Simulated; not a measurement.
AuC₂NO⁺, that is Au(CO)(CN) with one electron fewer. Total charge 1; doublet. Geometry PBE-D4/def2-SVP, that of the neutral singlet; atoms count from 1.

```xyz
5

Au   -0.008    0.009    0.021
C    -0.642    0.724    1.710
O    -1.016    1.146    2.706
C     0.641   -0.722   -1.706
N     1.025   -1.157   -2.731
```

In the def2 sets Au takes a core potential; there is no spin–orbit coupling.

Question: Estimate the Mulliken populations from the PBE0/def2-TZVP orbitals of the program.

Answer: 
| atom | charge (e) | spin (α − β) | d electrons |
| --- | --- | --- | --- |
| Au1 | 0.70 | 0.36 | 9.25 |
| C2 | 0.13 | -0.02 | – |
| O3 | 0.09 | 0.01 | – |
| C4 | -0.07 | 0.18 | – |
| N5 | 0.14 | 0.47 | – |
Mulliken values depend strongly on the basis.

Question: Where does the spin sit?

Answer: Summed by element: Au 0.36, C 0.16, O 0.01, N 0.47, of 1 unpaired in all. Largest on single atoms: N5 0.47, Au1 0.36, C4 0.18.

Question: And the Mayer bond orders between heavy atoms (over 0.3)?

Answer: Au1–C2 0.89 (1.94 Å); Au1–C4 0.96 (1.98 Å); C2–O3 2.54 (1.15 Å); C4–N5 2.53 (1.18 Å).
